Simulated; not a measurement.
Compare A (`BC(=O)CO`) with its isomer B (`CC1OB1O`).

Program: an electronic-structure code. Geometries: PBE0-D4/def2-TZVP. ΔE: electronic, gas phase. CCSD(T)/CBS is the MP2 limit (def2-TZVPP, def2-QZVPP) plus CCSD(T) − MP2 in def2-TZVPP, frozen cores. Functionals use def2-TZVPP. B3LYP here is the variant with VWN-RPA as its local correlation; programs differ in this. One conformer a species, not always the lowest. Close contacts that the SMILES don't draw, and that count in the energies: O···B 1.73 Å in `BC(=O)CO`.

(1) Which isomer does CCSD(T)/CBS put lower? Give the gap. (Best estimate.)

(2) Give E(B) − E(A) in kcal/mol with CCSD(T)/def2-SVP, PBE0-D4, ωB97M-V, B2PLYP, CCSD/def2-TZVPP, B3LYP-D4, LDA (SPW92). (An estimate is asked.)

(3) Does the order hold for the free energy at 298.15 K (harmonic terms from PBE0-D4)? (Best estimate.)

Largest T1 diagnostic: 0.014.

## Answers

(1) Computed: B, by 62.8 kcal/mol.

(2) The program gave: CCSD(T)/def2-SVP -62.1, PBE0-D4 -62.1, ωB97M-V -61.9, B2PLYP -62.7, CCSD/def2-TZVPP -62.2, B3LYP-D4 -61.3, LDA (SPW92) -62.4. None reverses the order clearly.

(3) Computed: Yes: G(B) − G(A) = -60.5 kcal/mol, for one conformer each.

At CCSD(T), def2-SVP lies +0.7 kcal/mol from the extrapolated value and def2-TZVPP +1.2 kcal/mol. From PBE to PBE0 (25 % exact exchange), in def2-TZVPP and without D4, E(B) − E(A) moves by −1.6 kcal/mol.

Wall-clock times of runs on species here (10 atoms): PBE0-D4/def2-TZVPP single point (2 runs), 3.6 to 3.9 s each; B97M-V/def2-TZVPP single point (2 runs), 13 to 15 s each; MP2/def2-QZVPP single point (2 runs), 30 to 35 s each; CCSD(T)/def2-TZVPP single point (2 runs), 2.8 to 3.3 min each. They ran on 2 threads of Arm Neoverse V1. The hosts were shared, and the program was a development build.
